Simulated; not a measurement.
Fr58+, configuration [Ar] 3d10 4s1.

All-electron calculation, non-relativistic Kohn-Sham, LB94 model potential, spin-polarised, spherical densities, point nucleus; open shells are filled with parallel spins first (spin-orbit coupling, left out, can overturn this in heavy ions); relativity is left out, which matters for an element this heavy. Program: a radial shooting solver on a logarithmic mesh with Libxc functionals.

Energy parts (eV):
kinetic: 537527.21
electron-nucleus: -1155775.46
Hartree: 88304.80
(The LB94 potential has no energy functional, so no total or exchange-correlation energy is given.)

Orbitals (lengths in bohr, moments of r in powers of bohr; r(90%) holds 90 % of the orbital's charge):
1s up: occ. 1; eigenvalue (eV) -93051.97; <1/r> 86.49; <r> 0.01737; r(90%) 0.0309; <r^2> 0.0004031
1s down: occ. 1; eigenvalue (eV) -93049.93; <1/r> 86.49; <r> 0.01737; r(90%) 0.0309; <r^2> 0.0004032
2s up: occ. 1; eigenvalue (eV) -18707.12; <1/r> 20.51; <r> 0.07268; r(90%) 0.111; <r^2> 0.006183
2s down: occ. 1; eigenvalue (eV) -18706.15; <1/r> 20.51; <r> 0.07268; r(90%) 0.111; <r^2> 0.006183
2p up: occ. 3; eigenvalue (eV) -18200.34; <1/r> 20.56; <r> 0.06129; r(90%) 0.0987; <r^2> 0.004541
2p down: occ. 3; eigenvalue (eV) -18199.59; <1/r> 20.56; <r> 0.06129; r(90%) 0.0987; <r^2> 0.004541
3s up: occ. 1; eigenvalue (eV) -6946.620; <1/r> 8.214; <r> 0.1781; r(90%) 0.258; <r^2> 0.03602
3s down: occ. 1; eigenvalue (eV) -6947.627; <1/r> 8.207; <r> 0.1782; r(90%) 0.258; <r^2> 0.03608
3p up: occ. 3; eigenvalue (eV) -6708.540; <1/r> 8.178; <r> 0.1687; r(90%) 0.250; <r^2> 0.03279
3p down: occ. 3; eigenvalue (eV) -6709.307; <1/r> 8.173; <r> 0.1689; r(90%) 0.250; <r^2> 0.03284
3d up: occ. 5; eigenvalue (eV) -6273.992; <1/r> 8.108; <r> 0.1461; r(90%) 0.224; <r^2> 0.02470
3d down: occ. 5; eigenvalue (eV) -6274.156; <1/r> 8.105; <r> 0.1462; r(90%) 0.224; <r^2> 0.02473
4s up: occ. 1; eigenvalue (eV) -3591.073; <1/r> 4.304; <r> 0.3384; r(90%) 0.476; <r^2> 0.1286
4s down: occ. 0; eigenvalue (eV) -3600.665; <1/r> 4.312; <r> 0.3379; r(90%) 0.475; <r^2> 0.1282
4p up: occ. 0; eigenvalue (eV) -3486.488; <1/r> 4.268; <r> 0.3324; r(90%) 0.472; <r^2> 0.1249
4p down: occ. 0; eigenvalue (eV) -3496.230; <1/r> 4.276; <r> 0.3319; r(90%) 0.471; <r^2> 0.1246
5s up: occ. 0; eigenvalue (eV) -2204.299; <1/r> 2.662; <r> 0.5491; r(90%) 0.759; <r^2> 0.3373
5s down: occ. 0; eigenvalue (eV) -2206.536; <1/r> 2.661; <r> 0.5488; r(90%) 0.758; <r^2> 0.3368

The highest occupied level is 4s up at -3591.1 eV. The configuration is held as typed, so some empty levels lie below it. For comparison, the ionisation energy in NIST's Atomic Spectra Database is 3907 eV (semi-empirical). In exact Kohn-Sham theory the highest level is minus the ionisation energy, but local and semilocal functionals leave it too shallow, through self-interaction and a potential that decays too fast; potentials with the right tail come closer.

The calculation behind this took 0.15 s on one thread (processor not recorded).
